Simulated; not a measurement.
C₃H₅I, SMILES `C=C(C)I`. The species carries charge 0 and has multiplicity 1. I: def2 effective core potential. The geometry is a stationary point of PBE0-D4/def2-TZVP.

```xyz
9

C     0.606    1.025    0.751
C    -0.306    0.265    0.169
C    -0.042   -0.941   -0.661
I    -2.343    0.740    0.390
H     0.357    1.894    1.346
H     1.657    0.777    0.635
H    -0.521   -1.824   -0.232
H    -0.441   -0.816   -1.671
H     1.034   -1.121   -0.727
```

(1) What is the dipole moment at B3LYP/def2-TZVPP? (Estimate.)

(2) And with PBE, r2SCAN, ωB97M-V? (Estimate.)

(3) Give the Mulliken charges with B3LYP, r2SCAN, ωB97M-V in def2-TZVPP. (An estimate is asked.)

Answers

(1) The program gave: 1.55 D, with components (1.39, -0.60, -0.35) D in this frame, pointing from negative to positive charge.

(2) The calculation gave: PBE 1.54 D, r2SCAN 1.65 D, ωB97M-V 1.56 D.

(3) Computed: 
| atom | B3LYP | r2SCAN | ωB97M-V |
| --- | --- | --- | --- |
| C1 | -0.24 | -0.21 | -0.22 |
| C2 | -0.02 | 0.02 | -0.06 |
| C3 | -0.23 | -0.11 | -0.29 |
| I4 | -0.03 | -0.07 | 0.00 |
| H5 | 0.12 | 0.10 | 0.12 |
| H6 | 0.10 | 0.08 | 0.10 |
| H7 | 0.11 | 0.07 | 0.13 |
| H8 | 0.11 | 0.07 | 0.13 |
| H9 | 0.09 | 0.05 | 0.10 |

B3LYP here is the variant with VWN-RPA as its local correlation; programs differ in this.

Wall-clock times of runs on this molecule (9 atoms): PBE0-D4/def2-TZVPP single point, 2.2 s; wB97M-V/def2-TZVPP single point, 9 s; PBE0-D4/def2-TZVP relaxation, 18 s. They ran on 4 threads of Arm Neoverse V1. The hosts were shared, so the times are rough. The program was a development build.
